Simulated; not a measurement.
Au IV, configuration [Xe] 4f14 5d8. Method: Dirac Kohn-Sham, PBE, spin-unpolarised, spherical densities, finite nucleus; open shells fill j = l - 1/2 first; Fermi nuclear charge, rms radius 5.4371 fm; computed with a radial shooting solver on a logarithmic mesh with Libxc functionals.

Spin-orbit splittings of the eigenvalues, e(l+1/2) - e(l-1/2), with zeta = 2 splitting/(2l+1) and mean radii in bohr:

shell,occ.,splitting (eV),zeta (eV),<r> j=l-1/2,<r> j=l+1/2
2p,6,1835,1224,0.05798,0.06653
3p,6,405.0,270.0,0.1736,0.1893
3d,10,87.06,34.82,0.1648,0.1696
4p,6,97.13,64.75,0.4094,0.4434
4d,10,18.09,7.237,0.4519,0.4630
4f,14,3.814,1.090,0.4949,0.5018
5p,6,16.74,11.16,0.9973,1.091
5d,8,1.844,0.7377,1.411,1.456

Run time: the calculation behind this took 0.21 s on one thread of Arm Neoverse N1. The host was shared with other jobs.
